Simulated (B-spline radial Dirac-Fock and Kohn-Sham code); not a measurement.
Auger decay of the N1 hole in Ra⁺

System: radium as Ra⁺, [Rn] 7s1.

Model: independent-particle radiative and Coulomb Auger rates from relativistic LDA hole-state orbitals, with Dirac-Fock energies. Program: an atomic code on a B-spline grid. Kinetic energies are configuration averages from the vacuum level; the two-hole energies are estimated from single-hole states.

```
transition  kinetic energy (eV)  width (meV)  share (%)
   N1-N3O1                34.97          856        6.1
   N1-N2O4                45.25         1250        8.9
   N1-N2O5                51.01         1960       13.9
   N1-N3O2                93.85         1010        7.2
   N1-N3O3                134.9          982        7.0
   N1-N3O4                224.3          853        6.1
   N1-N3O5                230.5         1070        7.6
   N1-N5O1                311.8          444        3.2
   N1-N6O1                632.8          370        2.6
   N1-N7O1                640.8          481        3.4
```

Coster-Kronig rates are the weakest part of this model and often come out 1.5 to 2.5 times too large. The listed channels hold 66 % of the non-radiative rate. Summed by principal shells, of 14.0 eV in all: NNO 77.7 %, NNN 10.4 %, NNP 9.1 %, NOO 2.1 %, NOP 0.4 %, NNQ 0.3 %.

Values without a named source are computed, but for edge energies of neutral atoms, which are taken from tables.
